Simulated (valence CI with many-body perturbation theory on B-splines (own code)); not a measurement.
Energy levels of Sg⁹⁹⁺

Level of theory: valence CI with perturbative core correlation (CI+MBPT): five valence electrons over a frozen Dirac-Fock core [He], a basis of 9 s, 9 p, 8 d, 6 f, 3 g, 1 h functions for each j, with the one-electron correlation potential Σ1 (screened to all orders), the two-electron term Σ2, the three-electron term Σ3, Breit, model QED; selected single and double excitations, second order for the rest, scaled by the run's own slope (own B-spline code, finite nucleus).

The last digits are not significant, and no measured levels were compared; by estimate large intervals hold to a few tenths of a per cent, small ones and those within an open d or f shell to about a per cent. Among the levels kept, up to 2300 cm⁻¹ of a level comes from second order outside the variational space, and about a tenth of that is noise between levels of different J, which matters for small intervals.

Levels 1 to 40 of 40, with energies above the lowest level, (2s^2 2p1/2^2 2p3/2) J=3/2. "Leading %" is the weight of the configuration and term that name the level; weights of strongly mixed levels are sums over their largest components and can fall short, so below about 35 % the name and the second component can differ from the true leading terms, or belong to a minority configuration. In the jj column 3d3/2^4 stands for four electrons in 3d with j = 3/2. Lifetimes count E1, E2, E3, M1 and M2 decay at the calculated energies, and are blank where another channel may lead or the interval is too uncertain; long ones can be off by a factor of two.

```
No.  Configuration  Term    J  E (eV)  Leading %  Lifetime                      Leading jj     Second component
  1        2s2 2p3   2P°  3/2       0         50                2s^2 2p1/2^2 2p3/2 (100 %)     28 % 2s2 2p3 2D°
  2        2s2 2p3   4S°  3/2    8198         56    225 fs      2s^2 2p1/2 2p3/2^2 (100 %)     44 % 2s2 2p3 2D°
  3        2s2 2p3   2D°  5/2    8213        100   1.15 ps      2s^2 2p1/2 2p3/2^2 (100 %)                     
  4        2s2 2p3   2P°  1/2    8316        100    423 fs      2s^2 2p1/2 2p3/2^2 (100 %)                     
  5         2s 2p4    4P  5/2    8813         68   6.68 fs      2s 2p1/2^2 2p3/2^2 (100 %)       32 % 2s 2p4 2D
  6         2s 2p4    2S  1/2    8998         66   2.04 fs      2s 2p1/2^2 2p3/2^2 (100 %)       23 % 2s 2p4 4P
  7         2s 2p4    2P  3/2    9000         55   1.05 fs      2s 2p1/2^2 2p3/2^2 (100 %)       34 % 2s 2p4 2D
  8        2s2 2p3   2P°  3/2   16562         50   80.0 fs             2s^2 2p3/2^3 (99 %)     28 % 2s2 2p3 2D°
  9         2s 2p4    4P  3/2   17079         87   2.10 fs        2s 2p1/2 2p3/2^3 (100 %)        8 % 2s 2p4 2D
 10         2s 2p4    2D  5/2   17119         68   2.13 fs        2s 2p1/2 2p3/2^3 (100 %)       32 % 2s 2p4 4P
 11         2s 2p4    2D  3/2   17254         58    890 as        2s 2p1/2 2p3/2^3 (100 %)       41 % 2s 2p4 2P
 12         2s 2p4    2P  1/2   17256         66    881 as        2s 2p1/2 2p3/2^3 (100 %)       34 % 2s 2p4 4P
 13     2s2 2p2 3s    4P  1/2   17389         45    625 as         2s^2 2p1/2^2 3s (100 %)   33 % 2s2 2p2 3s 2S
 14     2s2 2p2 3p   2P°  1/2   17577         48   41.0 fs      2s^2 2p1/2^2 3p1/2 (100 %)  37 % 2s2 2p2 3p 4D°
 15            2p5   2P°  3/2   17936         99    711 as          2p1/2^2 2p3/2^3 (99 %)                     
 16     2s2 2p2 3p   2P°  3/2   20009         36   11.2 fs      2s^2 2p1/2^2 3p3/2 (100 %)  19 % 2s2 2p2 3p 4D°
 17     2s2 2p2 3d    2D  3/2   20144         44    850 as      2s^2 2p1/2^2 3d3/2 (100 %)   31 % 2s2 2p2 3d 4F
 18     2s2 2p2 3d    2D  5/2   20665         38    152 as      2s^2 2p1/2^2 3d5/2 (100 %)   18 % 2s2 2p2 3d 4D
 19         2s 2p4    4P  1/2   25534         43   1.03 fs              2s 2p3/2^4 (100 %)       34 % 2s 2p4 2S
 20     2s2 2p2 3s    4P  3/2   25635         88   1.07 fs     2s^2 2p1/2 2p3/2 3s (100 %)    9 % 2s2 2p2 3s 2P
 21     2s2 2p2 3s    2D  5/2   25648         66    950 as     2s^2 2p1/2 2p3/2 3s (100 %)   34 % 2s2 2p2 3s 4P
 22     2s2 2p2 3s    2P  1/2   25651         67    474 as     2s^2 2p1/2 2p3/2 3s (100 %)   33 % 2s2 2p2 3s 4P
 23     2s2 2p2 3s    2D  3/2   25662         64    494 as     2s^2 2p1/2 2p3/2 3s (100 %)   35 % 2s2 2p2 3s 2P
 24     2s2 2p2 3p   4P°  1/2   25814         50   54.2 fs  2s^2 2p1/2 2p3/2 3p1/2 (100 %)  28 % 2s2 2p2 3p 4D°
 25     2s2 2p2 3p   4D°  3/2   25818         52   50.0 fs  2s^2 2p1/2 2p3/2 3p1/2 (100 %)  24 % 2s2 2p2 3p 2D°
 26     2s2 2p2 3p   2F°  5/2   25824         51   45.8 fs  2s^2 2p1/2 2p3/2 3p1/2 (100 %)  30 % 2s2 2p2 3p 2D°
 27     2s2 2p2 3p   2P°  3/2   25925         43   25.8 fs   2s^2 2p1/2 2p3/2 3p1/2 (99 %)  22 % 2s2 2p2 3p 2D°
 28     2s2 2p2 4s    4P  1/2   26014         45    861 as         2s^2 2p1/2^2 4s (100 %)   33 % 2s2 2p2 4s 2S
 29     2s2 2p2 4p   2P°  1/2   26086         48   1.45 fs      2s^2 2p1/2^2 4p1/2 (100 %)  37 % 2s2 2p2 4p 4D°
 30      2s 2p3 3s   4P°  5/2   26188         50   1.24 fs     2s 2p1/2^2 2p3/2 3s (100 %)   23 % 2s 2p3 3s 6S°
 31            2p5   2P°  1/2   26208        100    528 as           2p1/2 2p3/2^4 (100 %)                     
 32      2s 2p3 3s   2P°  3/2   26242         35    524 as      2s 2p1/2^2 2p3/2 3s (99 %)   22 % 2s 2p3 3s 4S°
 33      2s 2p3 3s   2P°  1/2   26355         44    405 as     2s 2p1/2^2 2p3/2 3s (100 %)   29 % 2s 2p3 3s 4D°
 34      2s 2p3 3s   2P°  3/2   26376         41    721 as     2s 2p1/2^2 2p3/2 3s (100 %)   20 % 2s 2p3 3s 4S°
 35      2s 2p3 3p    2D  5/2   26386         27    358 as  2s 2p1/2^2 2p3/2 3p1/2 (100 %)    19 % 2s 2p3 3p 4D
 36      2s 2p3 3p    4P  3/2   26391         30    898 as  2s 2p1/2^2 2p3/2 3p1/2 (100 %)    18 % 2s 2p3 3p 6P
 37      2s 2p3 3p    2P  1/2   26539         37    298 as  2s 2p1/2^2 2p3/2 3p1/2 (100 %)    19 % 2s 2p3 3p 4P
 38      2s 2p3 3p    2D  3/2   26539         37    419 as  2s 2p1/2^2 2p3/2 3p1/2 (100 %)    20 % 2s 2p3 3p 4F
 39     2s2 2p2 4p   2P°  3/2   27091         37   5.21 fs      2s^2 2p1/2^2 4p3/2 (100 %)  19 % 2s2 2p2 4p 4D°
 40     2s2 2p2 4d    2D  3/2   27143         44   1.13 fs      2s^2 2p1/2^2 4d3/2 (100 %)   31 % 2s2 2p2 4d 4F
```

The ionisation energy to 2s2 2p2 3P_0 of the next ion comes out as 36063 eV (NIST: 36100 ± 500 eV (theoretical)). All 40 levels together are meant to be complete up to 27257 eV.

The run behind this took 21 s on one thread of Arm Neoverse V1. The host was shared with other jobs, which can slow a run.
